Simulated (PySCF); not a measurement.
Isomers of C6H10N2OSi.

All values: PBE0/pcSseg-1 (PySCF) at GFN2-xTB geometries, gas phase, one conformer each.

Question: Rank by HOMO–LUMO gap, highest first.
A. `[CH2:1]=[C:2]([SiH2:3][NH2:4])[C:5](=[O:6])[CH2:7][CH2:8][C:9]#[N:10]` with C1–C2–Si3–N4 177°, C2–Si3–N4–H 43° and -179°, C1–C2–C5–O6 125°, C2–C5–C7–C8 145°, C5–C7–C8–C9 -73°
B. `[CH2:1]=[CH:2][CH2:3][N:4]([SiH2:5][C:6]#[N:7])[C:8]([CH3:9])=[O:10]` with C1–C2–C3–N4 -117°, C2–C3–N4–Si5 83°, C3–N4–Si5–C6 -108°, C3–N4–C8–C9 -5°
C. `[CH3:1][C:2](=[O:3])[SiH2:4][NH:5][CH2:6]/[CH:7]=[CH:8]\[C:9]#[N:10]` with C1–C2–Si4–N5 164°, C2–Si4–N5–C6 173°, Si4–N5–C6–C7 -87°, N5–C6–C7–C8 127°
D. `[CH2:1]=[CH:2][C@@H:3](/[CH:4]=[N:5]/[CH3:6])[O:7][SiH2:8][C:9]#[N:10]` with C1–C2–C3–C4 -111°, C2–C3–C4–N5 -103°, C2–C3–O7–Si8 -174°, C3–O7–Si8–C9 59°
E. `[CH3:1][C:2](=[O:3])[N:4]([SiH2:5][C:6]#[N:7])[CH:8]1[CH2:9][CH2:10]1` with C1–C2–N4–Si5 177°, C2–N4–Si5–C6 70°, C2–N4–C8–C9 -142°

Answer: E (7.53 eV), B (7.41 eV), D (6.21 eV), A (5.81 eV), C (5.52 eV).

Question: Rank by the highest Hirshfeld charge on any atom, highest value first.
A. `[CH3:1][C:2](=[O:3])[SiH2:4][NH:5][CH2:6]/[CH:7]=[CH:8]\[C:9]#[N:10]` with C1–C2–Si4–N5 164°, C2–Si4–N5–C6 173°, Si4–N5–C6–C7 -87°, N5–C6–C7–C8 127°
B. `[CH2:1]=[CH:2][C@@H:3](/[CH:4]=[N:5]/[CH3:6])[O:7][SiH2:8][C:9]#[N:10]` with C1–C2–C3–C4 -111°, C2–C3–C4–N5 -103°, C2–C3–O7–Si8 -174°, C3–O7–Si8–C9 59°
C. `[CH2:1]=[CH:2][CH2:3][N:4]([SiH2:5][C:6]#[N:7])[C:8]([CH3:9])=[O:10]` with C1–C2–C3–N4 -117°, C2–C3–N4–Si5 83°, C3–N4–Si5–C6 -108°, C3–N4–C8–C9 -5°
D. `[CH2:1]=[C:2]([SiH2:3][NH2:4])[C:5](=[O:6])[CH2:7][CH2:8][C:9]#[N:10]` with C1–C2–Si3–N4 177°, C2–Si3–N4–H 43° and -179°, C1–C2–C5–O6 125°, C2–C5–C7–C8 145°, C5–C7–C8–C9 -73°
E. `[CH3:1][C:2](=[O:3])[c:4]1[cH:5][n:6][n:7]([CH3:8])[c:9]1[SiH3:10]` with C1–C2–C4–C5 0°

Answer: B (+0.453 e), C (+0.394 e), D (+0.367 e), A (+0.352 e), E (+0.283 e).

Question: Rank by dipole moment, lowest first.
A. `[CH2:1]=[C:2]([SiH2:3][NH2:4])[C:5](=[O:6])[CH2:7][CH2:8][C:9]#[N:10]` with C1–C2–Si3–N4 177°, C2–Si3–N4–H 43° and -179°, C1–C2–C5–O6 125°, C2–C5–C7–C8 145°, C5–C7–C8–C9 -73°
B. `[CH3:1][C:2](=[O:3])[N:4]([SiH2:5][C:6]#[N:7])[CH:8]1[CH2:9][CH2:10]1` with C1–C2–N4–Si5 177°, C2–N4–Si5–C6 70°, C2–N4–C8–C9 -142°
C. `[CH2:1]=[C:2]([C:3]#[N:4])[CH2:5][NH:6][SiH2:7][C:8]([CH3:9])=[O:10]` with C1–C2–C5–N6 0°, C2–C5–N6–Si7 -91°, C5–N6–Si7–C8 169°, N6–Si7–C8–C9 168°
D. `[CH2:1]=[C:2]([O:3][CH3:4])[SiH2:5]/[N:6]=[CH:7]/[CH2:8][C:9]#[N:10]` with C1–C2–O3–C4 3°, C1–C2–Si5–N6 -112°, C2–Si5–N6–C7 -94°, N6–C7–C8–C9 -112°
E. `[CH3:1][C:2](=[O:3])[c:4]1[cH:5][n:6][n:7]([CH3:8])[c:9]1[SiH3:10]` with C1–C2–C4–C5 0°
F. `[CH3:1][NH:2][SiH2:3][O:4][c:5]1[cH:6][cH:7][cH:8][cH:9][n:10]1` with C1–N2–Si3–O4 177°, N2–Si3–O4–C5 176°, Si3–O4–C5–C6 180°

Answer: F (1.21 D), E (1.56 D), D (2.28 D), A (4.05 D), C (4.37 D), B (6.46 D).

All values together:

| SMILES | μ (D) | HOMO (eV) | LUMO (eV) | lowest IAO charge (e) | highest IAO charge (e) | lowest Hirshfeld charge (e) | highest Hirshfeld charge (e) |
| --- | --- | --- | --- | --- | --- | --- | --- |
| CC(=O)c1cnn(C)c1[SiH3] | 1.56 | -7.48 | -1.33 | -0.471 (C) | +0.619 (Si) | -0.200 (O) | +0.283 (Si) |
| C=C(C#N)CN[SiH2]C(C)=O | 4.37 | -7.22 | -1.37 | -0.670 (N) | +0.818 (Si) | -0.233 (N) | +0.355 (Si) |
| CN[SiH2]Oc1ccccn1 | 1.21 | -6.58 | -0.74 | -0.693 (N) | +1.113 (Si) | -0.253 (N) | +0.403 (Si) |
| C=CCN([SiH2]C#N)C(C)=O | 6.29 | -7.92 | -0.52 | -0.494 (O) | +0.893 (Si) | -0.240 (O) | +0.394 (Si) |
| CC(=O)N([SiH2]C#N)C1CC1 | 6.46 | -7.91 | -0.37 | -0.490 (O) | +0.887 (Si) | -0.240 (O) | +0.396 (Si) |
| CC(=O)[SiH2]NC/C=C\C#N | 2.55 | -7.04 | -1.52 | -0.669 (N) | +0.821 (Si) | -0.238 (N) | +0.352 (Si) |
| C=C([SiH2]N)C(=O)CCC#N | 4.05 | -7.53 | -1.72 | -0.847 (N) | +0.908 (Si) | -0.321 (N) | +0.367 (Si) |
| C=C[C@@H](/C=N/C)O[SiH2]C#N | 2.10 | -7.37 | -1.16 | -0.630 (O) | +1.016 (Si) | -0.196 (O) | +0.453 (Si) |
| C=C(OC)[SiH2]/N=C/CC#N | 2.28 | -6.93 | -1.22 | -0.529 (N) | +0.902 (Si) | -0.228 (N) | +0.365 (Si) |

Conformers: `[CH3:1][C:2](=[O:3])[c:4]1[cH:5][n:6][n:7]([CH3:8])[c:9]1[SiH3:10]` with C1–C2–C4–C5 0°; `[CH2:1]=[C:2]([C:3]#[N:4])[CH2:5][NH:6][SiH2:7][C:8]([CH3:9])=[O:10]` with C1–C2–C5–N6 0°, C2–C5–N6–Si7 -91°, C5–N6–Si7–C8 169°, N6–Si7–C8–C9 168°; `[CH3:1][NH:2][SiH2:3][O:4][c:5]1[cH:6][cH:7][cH:8][cH:9][n:10]1` with C1–N2–Si3–O4 177°, N2–Si3–O4–C5 176°, Si3–O4–C5–C6 180°; `[CH2:1]=[CH:2][CH2:3][N:4]([SiH2:5][C:6]#[N:7])[C:8]([CH3:9])=[O:10]` with C1–C2–C3–N4 -117°, C2–C3–N4–Si5 83°, C3–N4–Si5–C6 -108°, C3–N4–C8–C9 -5°; `[CH3:1][C:2](=[O:3])[N:4]([SiH2:5][C:6]#[N:7])[CH:8]1[CH2:9][CH2:10]1` with C1–C2–N4–Si5 177°, C2–N4–Si5–C6 70°, C2–N4–C8–C9 -142°; `[CH3:1][C:2](=[O:3])[SiH2:4][NH:5][CH2:6]/[CH:7]=[CH:8]\[C:9]#[N:10]` with C1–C2–Si4–N5 164°, C2–Si4–N5–C6 173°, Si4–N5–C6–C7 -87°, N5–C6–C7–C8 127°; `[CH2:1]=[C:2]([SiH2:3][NH2:4])[C:5](=[O:6])[CH2:7][CH2:8][C:9]#[N:10]` with C1–C2–Si3–N4 177°, C2–Si3–N4–H 43° and -179°, C1–C2–C5–O6 125°, C2–C5–C7–C8 145°, C5–C7–C8–C9 -73°; `[CH2:1]=[CH:2][C@@H:3](/[CH:4]=[N:5]/[CH3:6])[O:7][SiH2:8][C:9]#[N:10]` with C1–C2–C3–C4 -111°, C2–C3–C4–N5 -103°, C2–C3–O7–Si8 -174°, C3–O7–Si8–C9 59°; `[CH2:1]=[C:2]([O:3][CH3:4])[SiH2:5]/[N:6]=[CH:7]/[CH2:8][C:9]#[N:10]` with C1–C2–O3–C4 3°, C1–C2–Si5–N6 -112°, C2–Si5–N6–C7 -94°, N6–C7–C8–C9 -112°.

Cost: 9 timed runs behind this (PBE0/pcSseg-1 NMR shielding; inputs of 20 atoms) took 46 s to 1.9 min of wall time each (median 91 s), on one thread of various Arm Neoverse processors. The hosts were shared with other jobs, which can slow a run.
